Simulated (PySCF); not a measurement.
CH9NO2Si2, SMILES O[SiH](O)CN[SiH3].

Geometry optimised at B3LYP-D3(BJ)/def2-SVP. The structure was generated by enumeration, and PubChem lists no compound with its InChIKey, so it may never have been made. One conformer was computed; it need not be the lowest.

Two levels are set side by side: PBE/def2-TZVP (PySCF) and HF/def2-TZVP (PySCF). Same geometry, gas phase. Differences are taken from unrounded values.

```
quantity                         HF
---------------------------  ------
orbital gap (eV)              13.29
highest occupied level (eV)  -10.34
lowest empty level (eV)        2.95
dipole moment (D)              1.14
mean polarisability (bohr³)    70.2
```

Q: What does PBE give, and how far is it from HF? (An estimate is asked for; the answer gives what the named calculation found.)

A: 
```json
[
 {"quantity": "orbital gap (eV)", "PBE": "4.96", "PBE minus HF": "-8.34"},
 {"quantity": "highest occupied level (eV)", "PBE": "-5.77", "PBE minus HF": "4.57"},
 {"quantity": "lowest empty level (eV)", "PBE": "-0.81", "PBE minus HF": "-3.76"},
 {"quantity": "dipole moment (D)", "PBE": "0.90", "PBE minus HF": "-0.24"},
 {"quantity": "mean polarisability (bohr³)", "PBE": "81.7", "PBE minus HF": "11.5"}
]
```

PBE's occupied levels lie high since its potential decays too fast outside the molecule; exact exchange lowers them and widens the gap. PBE's more diffuse valence density responds more strongly to a field. Differences between two approximate levels are no errors against the true value.

Rough cost on one machine, each run with all the roots and properties that it gave: HF against PBE about 1/3.
